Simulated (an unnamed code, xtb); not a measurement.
One start relaxed at several levels (xtb for GFN2-xTB, else the unnamed code in def2-TZVP; the unnamed code runs restricted): CH6F2Si2 (intended: SMILES FC(F)[SiH2][SiH3]), every atom displaced at random, sigma 0.30 A.

```xyz
11

F      1.2930    -0.3972     2.0406
C      0.5354    -1.8988     0.2869
F      0.5819    -2.5363    -0.5867
Si    -0.9031     0.5472     0.1544
Si     0.3608     1.6743    -0.1328
H     -0.2356    -2.0718     1.2701
H     -1.6527    -0.7484    -0.6943
H     -1.0996     0.8279     1.4726
H     -0.7464     2.1821    -0.8380
H      0.4791     0.7234    -2.6912
H      1.3871     1.6974    -0.2816
```
Charge 0, spin multiplicity 1.

Bonds are judged by distance (1.2 times the sum of covalent radii, 1.32 for bridging hydrogen, 1.5 where pieces are held stiffly; atoms across a flat four-ring of two O, N, S or halogen bridges, and doubly bridged s-block atoms, are not joined).

```tsv
level	first stationary point	lowering from it (kcal/mol)	final structure	point group	C–F bonds (Å)	C–Si bonds (Å)	Si–Si bonds (Å)	lowest mode (cm⁻¹)	rough cost (core-s, shared machine)
GFN2-xTB	minimum	0.0	same bonds	C1	1.366	1.941	2.317	28	-
PBE	minimum	0.0	same bonds	Cs	1.386 to 1.387	1.938	2.349	43	500
B3LYP (VWN5)	minimum	0.0	same bonds	Cs	[?]	[?]	[?]	44	800
```

Q: Estimate the withheld B3LYP (VWN5) entries.

A: 
- B3LYP (VWN5), C–F bonds (Å): 1.379
- B3LYP (VWN5), C–Si bonds (Å): 1.931
- B3LYP (VWN5), Si–Si bonds (Å): 2.352
